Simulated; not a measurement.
Lv, 116 electrons, occupied as [Rn] 5f14 6d10 7s2 7p4 (a chosen configuration; the ground configuration is not known).

Method: Dirac Kohn-Sham, OLYP, spin-unpolarised, spherical densities, finite nucleus; open shells fill j = l - 1/2 first; Fermi nuclear charge, rms radius 6.12 fm (estimated from 0.836 A^(1/3) + 0.57 fm); computed with a radial shooting solver on a logarithmic mesh with Libxc functionals.

Energy parts (hartree):
| part | energy |
|---|---|
| total | -52253.5803 |
| kinetic | 77922.2703 |
| electron-nucleus | -147768.0929 |
| Hartree | 18363.7295 |
| exchange-correlation | -771.4872 |

Orbitals (lengths in bohr, moments of r in powers of bohr; <r^-3> diverges for s and p1/2; r(max) is where P^2 peaks):
| orbital | occ. | eigenvalue (hartree) | <r^-3> | <r> | <1/r> | r(max) |
|---|---|---|---|---|---|---|
| 1s1/2 | 2 | -7752.504 | - | 0.009156 | 204.4 | 0.004764 |
| 2s1/2 | 2 | -1604.427 | - | 0.03748 | 55.59 | 0.03223 |
| 2p1/2 | 2 | -1570.318 | - | 0.02864 | 57.01 | 0.02033 |
| 2p3/2 | 4 | -1081.054 | 85110 | 0.04280 | 30.00 | 0.03314 |
| 3s1/2 | 2 | -433.8599 | - | 0.1000 | 19.22 | 0.09351 |
| 3p1/2 | 2 | -415.7623 | - | 0.09192 | 19.46 | 0.08445 |
| 3p3/2 | 4 | -296.6839 | 23560 | 0.1171 | 12.29 | 0.1091 |
| 3d3/2 | 4 | -266.9872 | 4283 | 0.09961 | 12.19 | 0.08217 |
| 3d5/2 | 6 | -247.6210 | 2753 | 0.1063 | 11.21 | 0.08806 |
| 4s1/2 | 2 | -126.4073 | - | 0.2147 | 8.120 | 0.2075 |
| 4p1/2 | 2 | -117.2117 | - | 0.2096 | 8.102 | 0.2012 |
| 4p3/2 | 4 | -82.85610 | 7029 | 0.2552 | 5.672 | 0.2460 |
| 4d3/2 | 4 | -68.28289 | 1260 | 0.2461 | 5.507 | 0.2319 |
| 4d5/2 | 6 | -62.96498 | 778.0 | 0.2578 | 5.156 | 0.2431 |
| 4f5/2 | 6 | -43.88183 | 214.3 | 0.2367 | 4.950 | 0.1975 |
| 4f7/2 | 8 | -42.29716 | 192.5 | 0.2421 | 4.820 | 0.2022 |
| 5s1/2 | 2 | -34.16680 | - | 0.4222 | 3.757 | 0.4114 |
| 5p1/2 | 2 | -29.92321 | - | 0.4268 | 3.673 | 0.4132 |
| 5p3/2 | 4 | -19.80907 | 2064 | 0.5144 | 2.732 | 0.4960 |
| 5d3/2 | 4 | -13.56012 | 338.7 | 0.5392 | 2.535 | 0.5094 |
| 5d5/2 | 6 | -12.16674 | 204.7 | 0.5642 | 2.389 | 0.5319 |
| 5f5/2 | 6 | -4.69911 | 43.97 | 0.6336 | 2.048 | 0.5614 |
| 5f7/2 | 8 | -4.38419 | 38.85 | 0.6485 | 1.994 | 0.5731 |
| 6s1/2 | 2 | -6.89984 | - | 0.8438 | 1.703 | 0.8026 |
| 6p1/2 | 2 | -5.27575 | - | 0.8894 | 1.600 | 0.8348 |
| 6p3/2 | 4 | -2.96207 | 444.1 | 1.107 | 1.199 | 1.022 |
| 6d3/2 | 4 | -1.03570 | 51.85 | 1.360 | 0.9606 | 1.180 |
| 6d5/2 | 6 | -0.83011 | 29.46 | 1.454 | 0.8921 | 1.248 |
| 7s1/2 | 2 | -0.73854 | - | 1.971 | 0.6644 | 1.748 |
| 7p1/2 | 2 | -0.35341 | - | 2.346 | 0.5533 | 1.982 |
| 7p3/2 | 2 | -0.12083 | 34.12 | 3.495 | 0.3649 | 2.723 |

The highest occupied level is 7p3/2 at -3.288 eV. The density falls to 0.001 e/bohr^3 at r = 4.82 bohr.

Time and hardware: the calculation behind this took 0.29 s of wall time on one thread (processor not recorded).
